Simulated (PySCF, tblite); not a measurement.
Isomers of C6H9NSi. Computed with GFN2-xTB (tblite): harmonic, unscaled wavenumbers at the GFN2-xTB geometry, gas phase. This tight-binding method is rough: wavenumbers can miss measured ones by several per cent, in bad cases by 10 to 20. Modes of hydrogen on silicon can be 10 to 20 % off. One conformer each.

Electronic energies: PBE0/pcSseg-1 single points on the GFN2-xTB geometries (PySCF, gas phase).

| SMILES | electronic energy, lowest = 0 (kJ/mol) |
| --- | --- |
| C=C1CN(C2=CC2)[SiH2]1 | 310.1 |
| [SiH3]Cc1ccncc1 | 0.0 |
| C=C[SiH2]CC(=C)C#N | 153.1 |
| N[SiH2]C1=C[C@@H]2C=C[C@H]12 | 237.0 |
| c1ccn([C@H]2C[SiH2]2)c1 | 146.9 |

**Question.** How do GFN2-xTB zero-point energies change the relative energies?

**Answer.** 
| SMILES | ZPE (kJ/mol) | of it from modes above 1550 cm⁻¹ | electronic (kJ/mol) | with ZPE, lowest = 0 (kJ/mol) | lowest mode (cm⁻¹) | rings |
| --- | --- | --- | --- | --- | --- | --- |
| [SiH3]Cc1ccncc1 | 334.0 | 168.7 | 0.0 | 0.0 | 49 | 1 |
| c1ccn([C@H]2C[SiH2]2)c1 | 342.4 | 158.8 | 146.9 | 155.3 | 56 | 2 |
| C=C[SiH2]CC(=C)C#N | 328.9 | 189.1 | 153.1 | 148.0 | 27 | 0 |
| N[SiH2]C1=C[C@@H]2C=C[C@H]12 | 335.5 | 179.7 | 237.0 | 238.5 | 29 | 2 |
| C=C1CN(C2=CC2)[SiH2]1 | 333.2 | 175.6 | 310.1 | 309.3 | 68 | 2 |

The zero-point energies span 13.5 kJ/mol, from `C=C[SiH2]CC(=C)C#N` to `c1ccn([C@H]2C[SiH2]2)c1`. The lowest isomer stays, but the order above it changes.

**Question.** And how do the electronic energies of GFN2-xTB itself compare?

**Answer.** `[SiH3]Cc1ccncc1` 0.0; `c1ccn([C@H]2C[SiH2]2)c1` 114.3; `C=C[SiH2]CC(=C)C#N` 270.3; `N[SiH2]C1=C[C@@H]2C=C[C@H]12` 236.5; `C=C1CN(C2=CC2)[SiH2]1` 260.8 kJ/mol, lowest = 0. Against the energies above, taken from the same isomer `[SiH3]Cc1ccncc1`, the largest difference is 117.2 kJ/mol.

**Question.** What do entropy and thermal enthalpy add at 298.15 K and 1 bar (rigid rotor, harmonic oscillator, one conformer each)?

**Answer.** 
| SMILES | point group | symmetry number | S (J/(mol K)) | H − H(0) (kJ/mol) | ZPE + H − H(0) − TS (kJ/mol) |
| --- | --- | --- | --- | --- | --- |
| [SiH3]Cc1ccncc1 | Cs | 1 | 380.8 | 24.75 | 245.2 |
| c1ccn([C@H]2C[SiH2]2)c1 | C1 | 1 | 367.9 | 23.58 | 256.3 |
| C=C[SiH2]CC(=C)C#N | C1 | 1 | 432.0 | 30.11 | 230.2 |
| N[SiH2]C1=C[C@@H]2C=C[C@H]12 | C1 | 1 | 390.0 | 25.95 | 245.1 |
| C=C1CN(C2=CC2)[SiH2]1 | Cs | 1 | 390.3 | 26.73 | 243.6 |

Wall times with 17 atoms in the input, where recorded: PBE0/pcSseg-1 NMR shielding in PySCF (5 runs), 25 to 67 s each. They ran on one thread of various Arm Neoverse and Intel Xeon processors (where recorded). Each time covers all that its run computed. Some hosts were shared, so the times are rough.
